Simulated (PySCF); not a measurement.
PySCF 2.14 calculation with NMR shieldings at PBE0/pcSseg-1/GIAO and geometry from GFN2-xTB; one computed conformer, fast rotation and ring inversion assumed for equivalent nuclei, isolated molecule, relativity neglected.

Shifts are taken against calculated references (same method and geometry level): TMS for 1H (σref 31.72) and 13C (σref 186.93). Shifts are as computed. Against solution values, carbons near 30 ppm lie about +3 ppm off and those near 130 ppm about +5 ppm (rms about the fit 2.1 ppm; single classes can miss by 10 ppm). Of 1328 compounds with measured shifts, 309 miss one by over three times the rms of a fit or turn the order of signals round; such compounds aren't used in these exercises. Signals without a measured value on file couldn't be tested in this way; 1H shifts scatter by 0.2 ppm about their fit, and single ones miss by 0.5 ppm. OH and NH positions are gas-phase values without hydrogen bonding to other molecules.

Task: Order these molecules by the shift of their most deshielded carbon, lowest δ first.
A. FC(F)(F)Cc1ccc[nH]1
B. C=C[Si@@H](O)OC
C. FC/C=N\[SiH3]

Result: A (134.9 ppm, CF3 carbon), B (149.3 ppm, alkene CH), C (170.5 ppm, C=N carbon).

Task: Order these molecules by the shift of their most deshielded carbon-bound hydrogen, lowest δ first.
A. C/C(=C\C(F)(F)F)CC#N
B. C=N[Si@@H](C)F
C. FC(F)(F)Cc1ccc[nH]1
D. FC/C=N\[SiH3]

Result: A (5.90 ppm, hydrogen on an alkene CH), C (6.78 ppm, hydrogen on an aromatic CH next to a ring nitrogen), D (8.39 ppm, hydrogen on a C=N carbon), B (8.85 ppm, hydrogen on a C=N carbon).

Task: How many 13C and 1H signals does each give (equivalence by symmetry and fast rotation, but not about amide C–N or C=N bonds)? `FC(F)(F)Cc1ccc[nH]1`, `C=N[Si@@H](C)F`, `C=C[Si@@H](O)OC`, `C/C(=C\C(F)(F)F)CC#N`, `FC/C=N\[SiH3]`

Result: FC(F)(F)Cc1ccc[nH]1: 6 C, 5 H; C=N[Si@@H](C)F: 2 C, 4 H; C=C[Si@@H](O)OC: 3 C, 6 H; C/C(=C\C(F)(F)F)CC#N: 6 C, 3 H; FC/C=N\[SiH3]: 2 C, 3 H.

Time and hardware: 5 timed runs behind this (PBE0/pcSseg-1 NMR shielding; inputs of 11 to 16 atoms) needed 16 to 39 s of wall time each (median 21 s), on one thread of various Arm Neoverse and Intel Xeon processors. The hosts were shared, so the times are rough.
